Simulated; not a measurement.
PBE against PBE0 for AlBr2. Each level is taken at its own relaxed geometries (where no basis is named, def2-TZVP; DFT functionals carry a dispersion term only where D3 is named).

The structure compared is the lowest at PBE0 among those that both levels reach and that pass the checks made (modes over 15 cm⁻¹, clear bonding, no singlet with degenerate open orbitals and, where defined, T1 under 0.022 for singlets or 0.03 for open shells and <S²> within 0.1 of the pure value). Its geometry at PBE0:

```xyz
3

Al     0.6030     0.3182     0.3397
Br    -0.4363     1.3806    -1.3727
Br    -0.1668    -1.6988     1.0329
```
Charge 0, spin multiplicity 2.

| quantity | PBE | r2SCAN | B3LYP (VWN5) | PBE0 |
|---|---|---|---|---|
| mean Br–Al bond of the doublet (Å) | ? | 2.268 | 2.286 | 2.267 |
| highest mode of the doublet (cm⁻¹) | ? | 461 | 445 | 463 |
| harmonic zero-point energy of the doublet (kcal/mol) | ? | 1.29 | 1.24 | 1.29 |

### Question
Estimate the withheld PBE values from the levels shown.

### Answer

- mean Br–Al bond of the doublet (Å), PBE: 2.288
- highest mode of the doublet (cm⁻¹), PBE: 444
- harmonic zero-point energy of the doublet (kcal/mol), PBE: 1.23

PBE − PBE0: mean Br–Al bond of the doublet (Å) +0.020; highest mode of the doublet (cm⁻¹) -19; harmonic zero-point energy of the doublet (kcal/mol) -0.06.

Open shells are unrestricted. Only some starts were tried; other isomers or loose complexes may lie lower. Multiplicity 4 is left out (borderline bonding at PBE0). Modes are matched by rank, not by symmetry. The multiplicity alone is fixed; the levels may sit in different spatial states. 

PBE0 is itself an approximate functional, so these are differences between two approximations. Differences are taken before rounding.
Like structures have the same bonds, angles within 12° and torsions within 30°; open shells and d-metal species must also agree within 0.045 Å and 12 % in the top mode, and such a diatomic may not be both longer by over 0.015 Å and stiffer by over 3 % at one level, to screen out the grossest mismatches of electronic state.
Bonds are judged by distance (1.2 times the sum of covalent radii, 1.32 for bridging hydrogen, 1.5 where pieces are held stiffly; atoms across a flat four-ring of two O, N, S or halogen bridges, and doubly bridged s-block atoms, are not joined).
